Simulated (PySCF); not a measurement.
CH₁₂N₂Si₃, SMILES N[Si](C)([SiH2][SiH3])N. Atoms are numbered in the order given.

```xyz
18

C     -1.3976    -1.2873    -1.3639
Si    -1.1425    -0.0748     0.0423
N     -0.8177    -0.9028     1.5292
N     -2.6068     0.8609     0.1248
Si     0.8604     1.1168    -0.3268
Si     2.6493    -0.3290     0.1262
H     -2.2682    -1.9320    -1.1608
H     -1.5719    -0.7712    -2.3211
H     -0.5130    -1.9318    -1.4780
H     -0.1855    -0.5076     2.2149
H     -1.5444    -1.4515     1.9779
H     -3.0904     1.0940    -0.7363
H     -2.6708     1.6309     0.7824
H      0.9834     2.3180     0.5662
H      0.9562     1.6029    -1.7428
H      2.4819    -1.5969    -0.6513
H      3.9863     0.2541    -0.2120
H      2.6522    -0.6743     1.5835
```
Charge 0, spin multiplicity 1.

The structure is a stationary point at PBE0-D3(BJ)/def2-SVP. The structure was generated by enumeration, and PubChem lists no compound with its InChIKey, so it may never have been made. The values are those of a single conformer.

The numbers are results of PBE/def2-TZVP run with PySCF, not measurements.

Atomic charges (e):

```
atom  Mulliken  meta-Löwdin
----  --------  -----------
C1           …        -0.62
Si2       0.43         0.87
N3           …        -0.72
N4           …        -0.73
Si5          …         0.00
Si6       0.03         0.17
H7        0.13         0.13
H8        0.13         0.13
H9        0.14         0.14
H10       0.23         0.24
H11       0.22         0.23
H12       0.22         0.23
H13       0.22         0.23
H14          …        -0.06
H15          …        -0.05
H16      -0.02        -0.06
H17      -0.02        -0.07
H18      -0.03        -0.07
```

Problem. What belongs in the gaps? (An estimate is asked for; the answer gives what the named calculation found.)

Solution. 
- C1, Mulliken: -0.45
- N3, Mulliken: -0.56
- N4, Mulliken: -0.56
- Si5, Mulliken: -0.07
- H14, Mulliken: -0.02
- H15, Mulliken: -0.02

Computed Mayer and Wiberg (Löwdin basis) orders of the bonds:
```json
[
 {"bond": "C1–Si2", "Mayer": "0.97", "Wiberg": "1.18"},
 {"bond": "Si2–N3", "Mayer": "1.18", "Wiberg": "1.49"},
 {"bond": "Si2–N4", "Mayer": "1.15", "Wiberg": "1.49"},
 {"bond": "Si2–Si5", "Mayer": "0.90", "Wiberg": "1.00"},
 {"bond": "Si5–Si6", "Mayer": "0.97", "Wiberg": "1.19"},
 {"bond": "C1–H7", "Mayer": "0.94", "Wiberg": "0.89"},
 {"bond": "C1–H8", "Mayer": "0.94", "Wiberg": "0.90"},
 {"bond": "C1–H9", "Mayer": "0.95", "Wiberg": "0.90"},
 {"bond": "N3–H10", "Mayer": "0.92", "Wiberg": "0.95"},
 {"bond": "N3–H11", "Mayer": "0.91", "Wiberg": "0.95"},
 {"bond": "N4–H12", "Mayer": "0.92", "Wiberg": "0.95"},
 {"bond": "N4–H13", "Mayer": "0.92", "Wiberg": "0.96"},
 {"bond": "Si5–H14", "Mayer": "0.92", "Wiberg": "0.92"},
 {"bond": "Si5–H15", "Mayer": "0.93", "Wiberg": "0.92"},
 {"bond": "Si6–H16", "Mayer": "0.94", "Wiberg": "0.96"},
 {"bond": "Si6–H17", "Mayer": "0.94", "Wiberg": "0.96"},
 {"bond": "Si6–H18", "Mayer": "0.93", "Wiberg": "0.96"}
]
```
